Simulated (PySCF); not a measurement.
Spinor energies of Rn⁴⁰⁺ (radon, charge +40)

Start: [Kr] 4d10. Calculated with PySCF 2.14 in an even-tempered Gaussian basis (16 s from 4.8 bohr⁻², ratio 2.8; 14 p from 6.2 bohr⁻², ratio 2.8; 9 d from 6.2 bohr⁻², ratio 2.8; 3 f from 29 bohr⁻², ratio 3): generalised Hartree-Fock with the X2C-1e Hamiltonian and a Gaussian nucleus; one run each with spin-orbit coupling (SO) switched off, then screened by Boettger's factors.

```
spinor shell  electrons  ε, spin-free (eV)  ε, screened SO (eV)  weight of nominal j (screened SO)  rms radius, screened SO (bohr)
       1s1/2          2          -100684.8            -100634.1                              1.000                          0.0169
       2s1/2          2           -19901.5             -19885.7                              1.000                          0.0684
       2p1/2          2           -17165.5             -19171.0                              1.000                          0.0576
       2p3/2          4           -17165.5             -16417.4                              1.000                          0.0664
       3s1/2          2            -6230.9              -6226.1                              1.000                           0.173
       3p1/2          2            -5443.5              -5906.4                              1.000                           0.165
       3p3/2          4            -5443.5              -5266.6                              1.000                           0.182
       3d3/2          4            -4679.2              -4757.8                              1.000                           0.158
       3d5/2          6            -4679.2              -4624.0                              1.000                           0.163
       4s1/2          2            -2643.0              -2641.5                              1.000                           0.358
       4p1/2          2            -2354.2              -2496.0                              1.000                           0.358
       4p3/2          4            -2354.2              -2298.9                              1.000                           0.391
       4d3/2          4            -2049.3              -2072.6                              1.000                           0.377
       4d5/2          6            -2049.3              -2033.0                              1.000                           0.385
```

| quantity | spin-free | screened SO |
| --- | --- | --- |
| E (hartree) | -22579.77672 | -22632.41135 |
| M_J | 0 | 0 |
| ⟨J²⟩ | 0.000 | 0.000 |
| ⟨L²⟩ | 0.000 | 0.168 |
| ⟨S²⟩ | 0.000 | 0.168 |

Breit and QED terms are absent; they matter most for the inner s and p1/2 levels.

Densities and radii are taken from the X2C orbitals without a picture-change correction, which distorts them close to the nucleus.

Without spin-orbit coupling the j labels of p, d and f shells carry no meaning; the spin-free column gives the mean over the occupied spinors of each nl shell.
